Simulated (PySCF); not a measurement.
CH₁₀B₂P₂S.
Structure used (PBE0-D3(BJ)/def2-SVP), in Å, numbered top down from 1:
```
atom  x, y, z in Å
C1     2.9851    0.3562   -0.5070
S2     1.4660    0.4540   -1.4934
B3     0.2483   -0.3115   -0.3199
P4    -1.5324   -0.7491   -1.0403
B5    -2.3986   -0.2607    0.6615
P6    -0.7588    0.7594    1.0500
H7     2.9122    0.9652    0.4066
H8     3.8088    0.7465   -1.1205
H9     3.2069   -0.6847   -0.2300
H10    0.6127   -1.3062    0.2865
H11   -1.8893    0.0788   -2.1325
H12   -1.7284   -2.0360   -1.5974
H13   -2.3484   -1.2568    1.3603
H14   -3.4595    0.3193    0.6268
H15   -0.8365    2.1383    0.7381
H16   -0.2997    0.8028    2.3895
```

The closed-shell ground state was solved at several levels (PySCF, density fitting, gas phase, non-relativistic).

```json
{"level": "PBE0/pcSseg-1", "basis functions": "173", "HOMO (eV)": "-6.08", "LUMO (eV)": "-0.45", "gap (eV)": "5.63", "dipole (D)": "0.88"}
{"level": "B3LYP/pcSseg-1", "basis functions": "173", "HOMO (eV)": "-5.85", "LUMO (eV)": "-0.63", "gap (eV)": "5.22", "dipole (D)": "0.80"}
```

Problem. Estimate the row for CAM-B3LYP/def2-SVPD, a basis of 215 functions; the other rows only guide the guess.

Solution. HOMO -7.35 eV, LUMO 0.42 eV, gap 7.77 eV, dipole 0.89 D.

Problem. Over all these levels, which gives the widest orbital gap and which the narrowest?

Solution. CAM-B3LYP/def2-SVPD (range-separated hybrid) has the widest, 7.77 eV, and B3LYP/pcSseg-1 (global hybrid, 20 % exact exchange) the narrowest, 5.22 eV. Functional and basis both differ between the two, so the spread mixes both effects.

Problem. How far do the dipole and the HOMO energy spread over the levels?

Solution. The dipole runs from 0.80 to 0.89 D (mean 0.86 D) and the HOMO from -7.35 to -5.85 eV.

One conformer stands for the species.

Wall times with 16 atoms in the input: B3LYP/pcSseg-1 NMR shielding, 20 s; PBE0/pcSseg-1 NMR shielding, 22 s; TDDFT CAM-B3LYP/def2-SVPD, 91 s. They ran on one thread (processor not recorded). The times give a sense of scale, and aren't a controlled comparison.
